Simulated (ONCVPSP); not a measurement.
**How hard is this At (Z = 85) ONCV potential?**

ONCVPSP 4.0.1 input, shortened (lines: element, Z, core and valence counts, functional; n l f; lmax; l rc ep ncon nbas qcut; lloc lpopt rc5 dvloc0; l nproj debl; icmod fcfact rcfact), PBE, scalar-relativistic:

```
  At 85.00   10    5        4      upf
    1    0    2.00
    2    0    2.00
    2    1    6.00
    3    0    2.00
    3    1    6.00
    3    2   10.00
    4    0    2.00
    4    1    6.00
    4    2   10.00
    4    3   14.00
    5    0    2.00
    5    1    6.00
    5    2   10.00
    6    0    2.00
    6    1    5.00
    2
    0    1.25    0.00    4    8    8.80
    1    1.60    0.00    4    7    8.20
    2    1.75    0.00    4    9    7.50
    4    5    1.15   -1.00
    0    2    3.50
    1    2    1.40
    2    2    0.60
    1    0.30    0.00
```

In the d channel the program set the typed energies aside and used -1.456, 0.250 Ha.

For each optimised wave give the share of its norm inside rc, the residual kinetic energy above qcut (Ha) and the cutoffs (Ha) for errors of 10, 1, 0.1 and 0.01 mHa per electron.

```json
{"wave": "5s", "norm inside rc": "0.954", "residual KE": "1.5e-04", "10 mHa": "27.6", "1 mHa": "33.7", "0.1 mHa": "47.0", "0.01 mHa": "115.1"}
{"wave": "6s", "norm inside rc": "0.106", "residual KE": "2.6e-04", "10 mHa": "27.2", "1 mHa": "34.6", "0.1 mHa": "53.6", "0.01 mHa": "135.2"}
{"wave": "5p", "norm inside rc": "0.979", "residual KE": "1.8e-07", "10 mHa": "18.2", "1 mHa": "22.4", "0.1 mHa": "26.0", "0.01 mHa": "29.0"}
{"wave": "6p", "norm inside rc": "0.106", "residual KE": "8.9e-06", "10 mHa": "14.5", "1 mHa": "18.8", "0.1 mHa": "22.2", "0.01 mHa": "33.3"}
{"wave": "5d", "norm inside rc": "0.923", "residual KE": "9.1e-05", "10 mHa": "20.7", "1 mHa": "24.6", "0.1 mHa": "28.0", "0.01 mHa": "92.0"}
{"wave": "d projector 2", "norm inside rc": "0.046", "residual KE": "2.5e-05", "10 mHa": "16.8", "1 mHa": "22.0", "0.1 mHa": "26.0", "0.01 mHa": "32.0"}
```

The occupied waves need 35 Ha and 54 Ha for 1 and 0.1 mHa. Its largest configuration-test error is -351 meV.

Time and hardware: the ONCVPSP run behind this took 5.9 s on one thread (processor not recorded).
